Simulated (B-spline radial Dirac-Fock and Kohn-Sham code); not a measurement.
**How the binding energies of Es add up**

System: the Es atom, configuration 1s2 2s2 2p6 3s2 3p6 3d10 4s2 4p6 4d10 4f14 5s2 5p6 5d10 5f11 6s2 6p6 6d2 (an excited configuration); nuclear rms radius 5.8505 fm (A = 252).

The computed values come from a radial atomic solver: Dirac-Fock ΔSCF + Breit + QED. Correlation and solid-state effects are left out. Energies are counted from the vacuum level. Subshells whose hole state is unreliable or did not converge are left out.

All terms are in eV, carry their sign (relaxation lowers the binding energy) and add up to the binding energy; ⟨r⟩ is the mean radius of the orbital in the initial state.

| subshell | −ε (Koopmans) | relaxation | Gaunt | retardation | QED | binding energy | ⟨r⟩ (bohr) |
| --- | --- | --- | --- | --- | --- | --- | --- |
| 1s | 139468.5 | -117.10 | -689.41 | 67.18 | -333.73 | 138395.5 | 0.012 |
| 2s | 27005.6 | -72.26 | -87.41 | 7.01 | -58.05 | 26794.9 | 0.050 |
| 2p1/2 | 26085.9 | -78.66 | -146.29 | 12.99 | -6.81 | 25867.1 | 0.040 |
| 2p3/2 | 20531.2 | -70.96 | -88.71 | 22.07 | -8.10 | 20385.5 | 0.052 |
| 3s | 7065.2 | -43.80 | -17.96 | 1.51 | -13.62 | 6991.3 | 0.131 |
| 3p1/2 | 6644.7 | -45.61 | -29.71 | 2.10 | -2.04 | 6569.4 | 0.123 |
| 3p3/2 | 5328.6 | -41.33 | -17.49 | 4.59 | -2.26 | 5272.1 | 0.143 |
| 3d3/2 | 4678.2 | -45.35 | -13.22 | 1.34 | 0.86 | 4621.8 | 0.123 |
| 3d5/2 | 4425.1 | -44.00 | -9.35 | 1.46 | 0.25 | 4373.5 | 0.129 |
| 4s | 1922.9 | -23.77 | -4.35 | 0.37 | -3.73 | 1891.4 | 0.284 |
| 4p1/2 | 1727.5 | -24.03 | -7.26 | 0.49 | -0.49 | 1696.2 | 0.281 |
| 4p3/2 | 1367.8 | -21.74 | -3.85 | 1.14 | -0.57 | 1342.7 | 0.318 |
| 4d3/2 | 1060.0 | -22.19 | -2.34 | 0.20 | 0.24 | 1036.0 | 0.312 |
| 4d5/2 | 995.4 | -21.54 | -1.39 | 0.24 | 0.09 | 972.8 | 0.323 |
| 5s | 456.1 | -12.51 | -1.04 | 0.08 | -0.99 | 441.7 | 0.583 |
| 5p1/2 | 374.1 | -12.14 | -1.68 | 0.10 | -0.11 | 360.2 | 0.601 |
| 5p3/2 | 282.6 | -10.72 | -0.80 | 0.27 | -0.13 | ? | 0.679 |
| 5d3/2 | 160.1 | -9.74 | -0.33 | 0.02 | 0.06 | 150.1 | 0.747 |
| 5d5/2 | 146.1 | -9.30 | -0.13 | 0.03 | 0.03 | 136.7 | 0.775 |
| 5f | 11.77 | -6.26 | 0.12 | -0.02 | 0.02 | 5.63 | 1.160 |
| 6s | 69.38 | -4.88 | -0.20 | 0.01 | -0.20 | 64.11 | 1.304 |
| 6p1/2 | 42.97 | -4.29 | -0.26 | 0.01 | -0.02 | 38.41 | 1.443 |
| 6p3/2 | 27.72 | -3.35 | -0.10 | 0.04 | -0.02 | 24.29 | 1.721 |
| 6d | 2.66 | -0.53 | 0.00 | 0.00 | 0.00 | 2.13 | 4.610 |

Question: Which binding energy belongs in the row of 5p3/2?

Answer: 271.2 eV, the sum of the terms in that row (to rounding).

For the deepest level, K (1s), the Breit terms make up -0.450 % of the binding energy, QED -0.241 % and orbital relaxation -0.085 %.

Spin-orbit splittings: 2p 5481.6 eV, 3p 1297.3 eV, 3d 248.4 eV, 4p 353.5 eV, 4d 63.14 eV, 5p 89.00 eV, 5d 13.42 eV.
